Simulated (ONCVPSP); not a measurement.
Building the ONCV potential for Bk (PBE, scalar-relativistic).

- Element: Bk (Z = 97)
- Generator: ONCVPSP 4.0.1
- Type: optimised norm-conserving Vanderbilt (ONCV)
- Functional: PBE
- Relativity: scalar-relativistic
- Frozen core: [Xe] 4f14 5d10
- Valence charge: 19
- Reference configuration: 5f8 6s2 6p6 6d1 7s2
- Partial waves: 6s+7s: rc 1.85 bohr, ncon 4, nbas 7, qcut 4.9 1/bohr, 2 projectors; 6p: rc 2.20 bohr, ncon 5, nbas 10, qcut 7.4 1/bohr, 3 projectors, debl 2.3 Ha; 6d: rc 4.00 bohr, ncon 4, nbas 9, qcut 4.7 1/bohr, 3 projectors, debl 3.4 Ha; 5f: rc 1.50 bohr, ncon 4, nbas 8, qcut 12.2 1/bohr, 2 projectors, debl 2.5 Ha
- Local potential: polynomial inside 1.05 bohr (lpopt 5, dvloc0 6 Ha)
- Core correction: Teter function, fcfact 3.75, rcfact 1.05

All-electron outer shells of the reference configuration (PBE, scalar-relativistic, ld1.x):

| shell | level (eV) | outermost node (bohr) | outermost maximum (bohr) |
| --- | --- | --- | --- |
| 5d | -126.38 | 0.39 | 0.71 |
| 6s | -58.08 | 0.70 | 1.21 |
| 6p | -26.54 | 0.80 | 1.46 |
| 5f | -7.57 | 0.39 | 0.89 |
| 7s | -4.61 | 1.57 | 3.20 |
| 6d | -1.91 | 0.96 | 2.23 |

Estimate the cutoffs (Ha) at which the residual kinetic energy of the hardest occupied pseudo-wave falls to 1 and 0.1 mHa per electron.

55 Ha and 62 Ha.

Does the potential have ghost states?

Ghosts flagged at negative energy: s at -154.1 eV; GHOST(+) flagged for p at 113.9 eV, d at 206.1 eV. A true bound ghost makes a file unfit for plane-wave use.

Which valence shell sets the plane-wave cutoff?

5f: 55 Ha for 1 mHa per electron, against 18 Ha for 6p.

Its largest configuration-test error is -94 meV (5f9 6s2 6p6 6d0 7s2). 1 of 4 tests not solved or not reliable.

The ONCVPSP run behind this took 6.9 s of wall time on one thread (processor not recorded).
